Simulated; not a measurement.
Results of a calculation; reference values are marked as such.
Q: These are the eigenvalues of the occupied orbitals of an atom or ion with whole-number occupations (eV). Level of theory: Dirac Kohn-Sham, PBE, spin-unpolarised, spherical densities, finite nucleus; Fermi nuclear charge, rms radius of each element as measured or else 0.836 A^(1/3) + 0.57 fm (a radial shooting solver on a logarithmic mesh with Libxc functionals).

| orbital | eigenvalue |
|---|---|
| 1s1/2 | -112665.0 |
| 2s1/2 | -20985.71 |
| 2p1/2 | -20249.21 |
| 2p3/2 | -16624.40 |
| 3s1/2 | -5305.080 |
| 3p1/2 | -4965.980 |
| 3p3/2 | -4133.315 |
| 3d3/2 | -3586.865 |
| 3d5/2 | -3416.907 |
| 4s1/2 | -1368.991 |
| 4p1/2 | -1215.897 |
| 4p3/2 | -1000.015 |
| 4d3/2 | -753.5994 |
| 4d5/2 | -713.7604 |
| 4f5/2 | -390.3347 |
| 4f7/2 | -380.0608 |
| 5s1/2 | -329.7241 |
| 5p1/2 | -270.6664 |
| 5p3/2 | -220.1823 |
| 5d3/2 | -133.0784 |
| 5d5/2 | -125.5291 |
| 6s1/2 | -77.4983 |
| 6p1/2 | -59.5035 |
| 6p3/2 | -49.9146 |
| 7s1/2 | -24.9659 |

Which element is it, and in what charge state? The configuration may be excited. Open shells, if any, fill j = l - 1/2 first.

A: Z = 91, protactinium, charge +3: Pa3+ in [Rn] 7s2. The list shows which subshells hold electrons but not how many an open one holds; the 1s level, -4140.4 hartree, gives Z - s = 91.0 by -(Z - s)^2/2, which with screening and relativity narrows Z to a few neighbours, and the depths of the outer levels then fix element, charge and occupations together.

Timing: the run behind this took 0.14 s of wall time on one thread (processor not recorded).
